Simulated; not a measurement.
The numbers below are computed, except where a source is named.
Kinetic energies: the exact non-interacting value of the Kohn-Sham orbitals and orbital-free approximations, as 100 (|E| - |E exact|)/|E exact|, negative where the magnitude is too small. Species: Ra2+ [Rn]; Th4+ [Rn]. Code: a radial shooting solver on a logarithmic mesh with Libxc functionals. Model: non-relativistic Kohn-Sham, PBE, spin-polarised, spherical densities, point nucleus. Every spin shell is full or empty, so the densities are truly spherical. Functionals are evaluated on that one density, not self-consistently.

| functional | Ra2+ | Th4+ |
|---|---|---|
| exact (hartree) | 23092.8 | 24356.2 |
| Thomas-Fermi | -4.46 | -4.43 |
| von Weizsacker | -65.72 | -65.97 |
| TF + vW | +29.82 | +29.60 |
| TF + vW/9 | -0.65 | -0.65 |
| TF + vW/5 | +2.40 | +2.38 |
| revAPBEK | +0.19 | +0.19 |
| Perdew 92 | -0.64 | -0.64 |
| Pearson | -0.79 | -0.79 |
| LKT | +15.36 | +15.24 |
| PG1 | +11.97 | +11.87 |
| DePristo-Kress | -0.18 | -0.19 |
| Ernzerhof | -0.45 | -0.45 |

Timing: of two timed runs behind this, the shorter took 0.43 s of wall time and the longer 0.45 s, on one thread of Arm Neoverse N1. The hosts were shared with other jobs, which can slow a run.
